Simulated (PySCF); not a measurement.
Simulated characterisation data

Computed data (PySCF): NMR shieldings at PBE0/pcSseg-1/GIAO, GFN2-xTB structure. A single conformation, one averaged value for each set of equivalent atoms, relativity neglected, gas phase.

Referencing at the same level of theory: TMS for ¹H, ¹³C. Splittings of carbon signals by F and P are missing where no couplings were computed. Where no couplings were computed, multiplicities follow the n + 1 count of equivalent neighbours, and m marks all less simple cases (inequivalent or close neighbours, rings, F or P nearby). Acid and N–H amide carbonyl carbons lie up to 10 ppm further downfield in solution (hydrogen bonding). Shifts are as computed. Against solution values, carbons near 30 ppm lie about +3 ppm off and those near 130 ppm about +5 ppm; carbons on Cl a further +6 ppm. Of 1211 compounds with measured shifts, 218 miss one by over three times the rms of a fit or turn the order of signals round; such compounds aren't used in these exercises. Carbons bonded to Cl come out too deshielded. OH and NH positions are gas-phase values without hydrogen bonding to other molecules.

Compound 1 (C5H3ClN2). ¹H NMR (600 MHz, computed): δ 7.71 (br s, 1H), 7.09 (m, 1H), 6.35 (m, 1H). ¹³C{¹H} NMR (computed): δ 128.7, 127.9, 117.8, 114.6, 105.0. Structure: SMILES N#Cc1ccc(Cl)[nH]1.

Compound 2 (C3H4F3NO). ¹H NMR (600 MHz, computed): δ 5.00 (br, 1H), 3.20 (d, 3H). ¹³C{¹H} NMR (computed): δ 159.5 (C), 126.3 (C), 26.7 (CH3). Structure: N-methyltrifluoroacetamide (O=C(NC)C(F)(F)F).

Cost: of two timed runs behind this (PBE0/pcSseg-1 NMR shielding; inputs of 11 to 12 atoms), the shorter needed 16 s of wall time and the longer 18 s, on one thread of Arm Neoverse V1 or Intel Xeon Platinum 8488C. The hosts were shared with other jobs, which can slow a run.
